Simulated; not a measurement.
A set of 12 reactions (substitution), with CCSD(T)/CBS values in kJ/mol:

| reaction | ΔE |
| --- | --- |
| `C=C(S)[CH2][GaH2]` + H–F → `C=C(S)CF` + `[GaH3]` | 103.5 |
| `OC#CC[SiH3]` + `NCF` → `FCNC[SiH3]` + `C#CO` | 54.1 |
| `C[CH2][Ge][CH2]C` + `O[SiH3]` → `CCO[SiH3]` + `C[CH2][GeH]` | 68.4 |
| `C=CCC1CO1` + NH₃ → `NCC1CO1` + `C=C` | 47.0 |
| `[CH3][Al]([CH3])[CH2]S` + `C[AsH]C` → `C[As](C)C` + `[CH3][AlH][CH2]S` | 18.3 |
| `CCCC` + `[OH][Ga]([F])[Cl]` → `CC[O][Ga]([F])[Cl]` + `CC` | 45.7 |
| `C=CC(C)(F)Cl` + HCl → `CC(F)(Cl)Cl` + `C=C` | 48.4 |
| `C[C@@]1(F)C[C@H]1F` + `CCCS` → `CCCSC` + `F[C@H]1C[C@@H]1F` | 27.5 |
| `CC(C)[O][Al]([Cl])[CH](C)C` + `CCS` → `CCSC(C)C` + `CC(C)[O][AlH][Cl]` | 14.2 |
| `F[C@H]1O[C@H]1[SiH3]` + HI → `[SiH3][C@H]1O[C@@H]1I` + H–F | -19.3 |
| `CC(O)=S` + H₂Se → `CC(=S)[SeH]` + H₂O | 10.3 |
| `[CH3][SnH2][Cl]` + `[OH][W]([OH])([OH])([OH])=[S]` → `C[O][W]([OH])([OH])([OH])=[S]` + `[Cl][SnH3]` | 73.4 |

Calculated with an electronic-structure code (gas phase, PBE0-D4/def2-TZVP geometries, no zero-point term in ΔE). CCSD(T)/CBS is the MP2 limit (def2-TZVPP, def2-QZVPP) plus CCSD(T) − MP2 in def2-TZVPP, frozen cores. This one scheme is used for every species. Functionals use def2-TZVPP. B3LYP here is the variant with VWN-RPA as its local correlation; programs differ in this. def2 core potentials past Kr. For As, Ga, Ge, I, Se, Sn, W outer-core shells are correlated without core-valence functions, which leaves a few kJ/mol of doubt a bond. Scalar relativity is left out up to krypton. Each species was taken in one conformer, which may not be the lowest. Close contacts that the SMILES don't draw, and that count in the energies: Ga···S 2.69 Å in `C=C(S)[CH2][GaH2]`; S···Al 2.52 Å in `[CH3][Al]([CH3])[CH2]S`; S···Al 2.50 Å in `[CH3][AlH][CH2]S`.

Question: Give the mean, mean absolute and largest difference (level minus CCSD(T)/CBS, kJ/mol) for: PBE-D4, r2SCAN-D4, B3LYP-D4, ωB97X-V, B2PLYP, PBE, r2SCAN, MP2/def2-TZVPP, CCSD/def2-TZVPP, CCSD(T)/def2-TZVPP, SCS-MP2/def2-QZVPP, HF/CBS(def2), MP2/CBS(def2), CCSD/CBS(def2). (Best estimate.)

Answer: Computed: 
```json
{"level": "PBE-D4", "mean": "-1.4", "mean absolute": "6.3", "largest": "10.7"}
{"level": "r2SCAN-D4", "mean": "0.4", "mean absolute": "7.0", "largest": "18.9"}
{"level": "B3LYP-D4", "mean": "-2.8", "mean absolute": "8.4", "largest": "-22.0"}
{"level": "ωB97X-V", "mean": "-1.5", "mean absolute": "9.4", "largest": "-27.3"}
{"level": "B2PLYP", "mean": "-2.0", "mean absolute": "7.6", "largest": "-22.4"}
{"level": "PBE", "mean": "-1.7", "mean absolute": "9.0", "largest": "-19.1"}
{"level": "r2SCAN", "mean": "0.2", "mean absolute": "7.7", "largest": "20.2"}
{"level": "MP2/def2-TZVPP", "mean": "1.2", "mean absolute": "4.4", "largest": "9.7"}
{"level": "CCSD/def2-TZVPP", "mean": "0.0", "mean absolute": "6.0", "largest": "15.8"}
{"level": "CCSD(T)/def2-TZVPP", "mean": "-0.2", "mean absolute": "4.0", "largest": "10.1"}
{"level": "SCS-MP2/def2-QZVPP", "mean": "-1.5", "mean absolute": "2.1", "largest": "-4.8"}
{"level": "HF/CBS(def2)", "mean": "-4.5", "mean absolute": "18.0", "largest": "-63.3"}
{"level": "MP2/CBS(def2)", "mean": "1.4", "mean absolute": "7.4", "largest": "17.5"}
{"level": "CCSD/CBS(def2)", "mean": "0.2", "mean absolute": "2.3", "largest": "-7.3"}
```

The largest T1 diagnostic in the set is 0.022, for `[OH][W]([OH])([OH])([OH])=[S]` (customary mark 0.02).

CCSD(T)/CBS is a level of theory with its own doubt, and the functionals carry their triple-zeta basis error, so these figures describe this set and don't rank the functionals.

Wall times of runs on species here (2 to 23 atoms): PBE-D4/def2-TZVPP single point (46 runs), 0.2 to 11 s each on 2 to 6 threads, plus one NVIDIA H100 GPU for 6 of the runs; r2SCAN-D4/def2-TZVPP single point (46 runs), 0.45 to 22 s each on 2 to 6 threads, plus one NVIDIA H100 GPU for 6 of the runs; wB97X-V/def2-TZVPP single point (46 runs), 0.4 to 23 s each on 2 to 6 threads, plus one NVIDIA H100 GPU for 6 of the runs; CCSD(T)/def2-QZVPP single point (11 runs), 0.75 s to 4.8 min each on 2 to 4 threads, plus one NVIDIA H100 GPU for 2 of the runs; PBE0-D4/def2-TZVP relaxation (46 runs), 0.65 s to 2.1 min each on 2 to 6 threads, plus one NVIDIA H100 GPU for 8 of the runs; PBE0-D4/def2-TZVP vibrational analysis (34 runs), 0.8 s to 6.8 min each on 2 to 4 threads, plus one NVIDIA H100 GPU for 6 of the runs. They ran on various AMD EPYC, Arm Neoverse and Intel Xeon processors (where recorded). Some hosts and some GPUs were shared, so the times are rough. The program was a development build.
